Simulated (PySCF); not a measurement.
**Finite-field polarisability of B+ (boron, charge +1)**

[He] 2s2, closed-shell 1S. Computed with PySCF 2.14 in aug-cc-pwCVQZ (9s8p6d4f2g, 109 functions), with no relativity, point nucleus. Frozen: 1s2. Energy changes in a uniform field (μhartree):

```json
{"axis": "x", "F (au)": "0.0042", "HF": "-100.311", "MP2": "-94.735", "CCSD": "-85.252", "CCSD(T)": "-85.252"}
{"axis": "x", "F (au)": "0.0084", "HF": "-401.298", "MP2": "-379.006", "CCSD": "-341.098", "CCSD(T)": "-341.098"}
```

Question: Derive α along x at CCSD(T) from the two fields.

Answer: With ΔE = −αF²/2 − γF⁴/24, α = −(16 ΔE(F) − ΔE(2F))/(6F²) = 9.665 bohr³.

Question: And the mean polarisability at each level?

Answer: HF 11.37, MP2 10.74, CCSD 9.665, CCSD(T) 9.665 bohr³.
